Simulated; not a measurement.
`[NH2][AlH][CH2]Cl` + H₂Se → `Cl[CH2][AlH][SeH]` + NH₃  (ligand exchange at the Al–N bond)

Program: an electronic-structure code. Geometries: PBE0-D4/def2-TZVP. ΔE: electronic, gas phase. CBS: MP2 limit from def2 TZ/QZ plus the TZ coupled-cluster correction, frozen cores. This one scheme is used for every species. DFT in def2-TZVPP. B3LYP here is the variant with VWN-RPA as its local correlation; programs differ in this. For Se outer-core shells are correlated without core-valence functions, which leaves a few kJ/mol of doubt a bond. Scalar relativity is left out up to krypton. One conformer a species, not always the lowest. Close contacts that the SMILES don't draw, and that count in the energies: Cl···Al 2.70 Å in `[NH2][AlH][CH2]Cl`.

`[NH2][AlH][CH2]Cl`:

Z-matrix (Å, degrees):
```
Al
C 1 1.957
Cl 1 2.703 2 42.6
N 1 1.766 2 118.7 3 -100.2
H 1 1.578 2 121.2 3 79.2
H 2 1.088 1 119.6 3 109.6
H 2 1.088 1 119.9 3 -109.6
H 4 1.007 1 125.6 2 -0.8
H 4 1.007 1 124.1 2 172.4
```

H₂Se:

```xyz
3

Se    0.182   -0.047   -0.658
H    -0.824    0.729    0.077
H     0.642   -0.682    0.582
```

`Cl[CH2][AlH][SeH]`:

Z-matrix (Å, degrees):
```
C
Al 1 1.972
Cl 1 1.788 2 113.5
H 1 1.093 2 111.2 3 -120.7
H 1 1.093 2 111.2 3 120.7
Se 2 2.301 1 120.3 3 -0.7
H 2 1.582 1 120.2 3 179.3
H 6 1.472 2 89.6 1 -0.0
```

NH₃:

Cartesian coordinates in Å:
```
N -0.165 -0.106 -0.202
H -0.469 0.815 0.087
H -0.161 -0.690 0.625
H 0.795 -0.019 -0.510
```

| level | ΔE (kJ/mol) | difference from CCSD(T)/CBS |
| --- | --- | --- |
| PBE-D4 | -31.8 | -1.3 |
| r2SCAN-D4 | -25.6 | 4.9 |
| PBE0-D4 | -33.6 | -3.1 |
| B3LYP-D4 | -24.2 | 6.3 |
| ωB97X-V | -24.3 | 6.2 |
| ωB97M-V | -23.7 | 6.8 |
| B2PLYP | -22.9 | 7.6 |
| PBE | -29.8 | 0.7 |
| r2SCAN | -25.2 | 5.3 |
| PBE0 | -31.6 | -1.1 |
| B3LYP | -20.6 | 9.9 |
| HF/def2-TZVPP | -22.6 | 7.9 |
| MP2/def2-TZVPP | -29.1 | 1.4 |
| SCS-MP2/def2-TZVPP | -24.5 | 6.0 |
| CCSD/def2-TZVPP | -24.2 | 6.3 |
| CCSD(T)/def2-TZVPP | -25.2 | 5.3 |
| HF/def2-QZVPP | -21.2 | 9.3 |
| MP2/def2-QZVPP | -31.7 | -1.2 |
| SCS-MP2/def2-QZVPP | -26.8 | 3.7 |
| HF/CBS(def2) | -21.0 | 9.5 |
| MP2/CBS(def2) | -34.5 | -4.0 |
| CCSD/CBS(def2) | -29.5 | 1.0 |
| CCSD(T)/CBS | -30.5 | 0 |

Largest T1 diagnostic among the species: 0.010.

The D4 term adds −3.6 kJ/mol with B3LYP and −2.0 kJ/mol with PBE0; it sums over pairs of atoms, weighted by their polarisabilities, and B3LYP, whose exchange is more repulsive, gets the larger term.

CCSD(T)/CBS has its own doubt, a few kJ/mol and more with outer-core shells, so smaller differences from it don't rank the levels.

Wall times of runs on species here (3 to 9 atoms): PBE0-D4/def2-TZVPP single point (4 runs), 0.46 to 3.8 s each on 2 to 4 threads; B3LYP-D4/def2-TZVPP single point (4 runs), 0.81 to 6 s each on 2 to 4 threads; r2SCAN-D4/def2-TZVPP single point (4 runs), 1.3 to 6.5 s each on 2 to 4 threads; PBE0-D4/def2-TZVP vibrational analysis (3 runs), 4.5 s to 2.6 min each on 2 threads; PBE0-D4/def2-TZVP relaxation (4 runs), 2.4 to 28 s each on 2 to 4 threads; CCSD(T)/def2-TZVPP single point (4 runs), 1.4 to 86 s each on 2 to 4 threads. They ran on various AMD EPYC and Arm Neoverse processors. The hosts were shared, and the program was a development build.
